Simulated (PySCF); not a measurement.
Computed IR spectrum (relative IR intensity) of a molecule C3H4O3. Geometry: PBE-D3(BJ)/def2-SVP. The values are those of a single conformer. All values below come from PySCF with PBE-D3(BJ)/def2-SVP. No scaling factor is applied to the harmonic values.

ν (cm⁻¹): 54 (vw), 358 (m), 892 (m), 953 (m), 1048 (m), 1075 (vs), 1117 (vw), 1214 (vw), 1267 (w), 1350 (m), 1496 (vw), 1805 (s), 2803 (s), 2901 (vs), 2935 (m), 2950 (m) (against the strongest line: vs over 80 %, s over 45 %, m over 15 %, w over 4 %, vw less)

Problem. Pick the molecule that these values belong to.
A. CC1OC(=O)O1
B. O=CC1OCO1
C. O=C1OCCO1

Solution. B, O=CC1OCO1
